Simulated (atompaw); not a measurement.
# PBE PAW (atompaw) dataset for Cd, non-relativistic all-electron reference.

Input for atompaw 4.2.0.5:

```
Cd 48
GGA-PBE loggrid 1500 logderivrange -11 5 401
5 5 4 0 0 0
5 0 0
5 1 0
0 0 0
c
c
c
v
v
c
c
v
v
c
v
2
1.70 1.60 1.50 1.45
n
n
y
-1.85
n
bloechl sinc
bessel
PWSCFOUT
UPFDX 0.0125d0 UPFXMIN -7.d0 UPFZMESH 48.d0
END
```

Command:

```bash
atompaw < Cd.input > Cd.log
```

Output (summary file):

```
[... start of the log left out ...]

 Radial integration grid is logarithmic
 r0 =   1.8068677E-04 h =   8.6729650E-03   n =      1500 rmax =   8.0000000E+01

 Non-relativistic calculation

 SCatom converged in   1 iterations
   nz     =  48.00
   delta  =       1.838526987048E-17

 Valence Electron Orbital energies:
  n  l      occupancy      energy
   4  0      2.0000000E+00 -8.5549252E+00
   5  0      0.0000000E+00 -1.4910389E+00
   4  1      6.0000000E+00 -6.1433013E+00
   5  1      0.0000000E+00 -1.0526537E+00
   4  2      1.0000000E+01 -2.2677746E+00

 Total energy
   Total                    :   -10932.26580763508719
   Valence                  :     -594.51121874522141

 PAW parameters:
       lmax =            2
         rc =    1.7008467651334100
        irc =         1056
   rc_shape =    1.6006484368113243
    rc_vloc =    1.5063522501550362
    rc_core =    1.4549840025107905

iter nodes cp cpmin cpmax 999 1 4.7740430E-02 -3.1349622E-01 1.0000000E+02
iter nodes del 999 1 -0.79867992492548345
bsolv iter cp 1000 -0.15891516672616904
iter nodes cp cpmin cpmax 1000 1 -1.5891517E-01 -3.1349622E-01 1.0000000E+02
iter nodes del 1000 1 -1.0323624596701373
terminating projector 1000
```

The run stopped because the iteration for the Blöchl projector did not settle.

The run took about 0.21 s on one core of a shared server CPU.
